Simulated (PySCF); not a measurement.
**How a change of structure moves an absorption spectrum**

Theory: TDDFT wB97X-D/def2-SVPD, vertical, gas phase, core orbitals frozen in the response in PySCF. Geometries: GFN2-xTB; one conformer of each isolated species. Triplets are in the Tamm–Dancoff approximation.

Parent: `Cc1ncnnc1O[SiH3]`, with lowest singlet excitation energy 3.49 eV, mean static polarisability 94.6 au, S1–T1 gap 0.59 eV, HOMO energy -8.88 eV, lowest triplet energy 2.90 eV. Its spectrum: 3.49 eV (f 0.005); 4.52 eV (f 0.000); 5.21 eV (f 0.106); 5.73 eV (f 0.000); 6.36 eV (f 0.173).

Shifts from the parent:

```csv
change,SMILES,Δ S1 (eV),Δ α (au),Δ S1−T1 (eV),Δ HOMO (eV),Δ T1 (eV)
ring closed by a new Si-C bond,c1nnc2c(n1)C[SiH2]O2,-0.21,-6.7,+0.01,+0.13,-0.23
CH2 replaced by C=O,O=Cc1ncnnc1O[SiH3],-0.73,+4.0,-0.08,-0.34,-0.65
C replaced by Si,[SiH3]Oc1nncnc1[SiH3],-0.39,+14.2,-0.01,+0.03,-0.38
terminal C group replaced by H,[SiH3]Oc1cncnn1,-0.18,-12.7,+0.01,-0.13,-0.19
Si replaced by C,COc1nncnc1C,+0.01,-12.1,+0.01,+0.15,0.00
```

(1) Predict the same shifts for this change: O replaced by S (`Cc1ncnnc1S[SiH3]`).

## Answers

(1) Δ lowest singlet excitation energy +0.09 eV, Δ mean static polarisability +19.3 au, Δ S1–T1 gap -0.02 eV, Δ HOMO energy -0.08 eV, Δ lowest triplet energy +0.11 eV. Spectrum: 346 nm (f 0.004); 283 nm (f 0.058); 276 nm (f 0.000); 229 nm (f 0.239); 228 nm (f 0.000). S1 falls most with CH2 replaced by C=O (-0.73 eV), and it rises most with O replaced by S (+0.09 eV). S1 is simply the lowest singlet of each species and needn't be the same kind of state throughout. Over these 6 changes the shifts of S1 and of the HOMO–LUMO gap correlate with r = 0.89.

Lowest levels of each derivative:
- `c1nnc2c(n1)C[SiH2]O2`: 3.28 eV (f 0.005); 4.44 eV (f 0.000); 5.07 eV (f 0.123)
- `Cc1ncnnc1S[SiH3]`: 3.58 eV (f 0.004); 4.38 eV (f 0.058); 4.49 eV (f 0.000)
- `O=Cc1ncnnc1O[SiH3]`: 2.77 eV (f 0.002); 3.59 eV (f 0.002); 4.30 eV (f 0.000)
- `[SiH3]Oc1nncnc1[SiH3]`: 3.10 eV (f 0.005); 4.36 eV (f 0.000); 5.04 eV (f 0.121)
- `[SiH3]Oc1cncnn1`: 3.31 eV (f 0.005); 4.48 eV (f 0.000); 5.15 eV (f 0.074)
- `COc1nncnc1C`: 3.50 eV (f 0.005); 4.49 eV (f 0.000); 5.18 eV (f 0.110)

Run times: 7 timed runs behind this (TDDFT wB97X-D/def2-SVPD; inputs of 13 to 16 atoms) took 74 s to 3.4 min of wall time each (median 2.2 min), on one thread of various AMD EPYC, Arm Neoverse and Intel Xeon processors. The hosts were shared with other jobs, which can slow a run.
